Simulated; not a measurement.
Basis-set extrapolation for C$_{2}$H$_{7}$ClSi$_{2}$, SMILES `C=C[SiH]([SiH3])Cl` (PBE0-D4/def2-TZVP geometry, frozen core). Multiplicity 1, RHF reference.

```json
{"": "HF", "def2-TZVPP": "-1117.272448", "def2-QZVPP": "-1117.306601"}
{"": "MP2 correlation", "def2-TZVPP": "-0.758213", "def2-QZVPP": "-0.817323"}
{"": "CCSD(T) correlation", "def2-TZVPP": "-0.863288", "def2-QZVPP": "not run"}
```

Energies in hartree. Use E(X) = E(∞) + A·exp(−7.88·√X) for Hartree–Fock and E(X) = E(∞) + B·X^(−2.97) for correlation, with X = 3 and 4, and add CCSD(T) minus MP2 of the smaller set to the MP2 limit.

What is the CCSD(T) energy at the basis-set limit?

HF limit: -1117.306601 + (-0.034153) × 0.13774 = -1117.31131. MP2 limit: -0.817323 + (-0.059110) × 0.74074 = -0.86111. Higher-order term: -0.863288 − (-0.758213) = -0.10508. Total: -1118.27750 hartree, 372.2 kJ/mol below CCSD(T)/def2-TZVPP.

Wall-clock times of runs on this molecule (12 atoms): PBE0-D4/def2-TZVPP single point, 2.8 s; PBE0-D4/def2-TZVP vibrational analysis, 2.4 min. They ran on 4 threads of Intel Xeon Platinum 8581C. The hosts were shared with other jobs. The program was a development build.
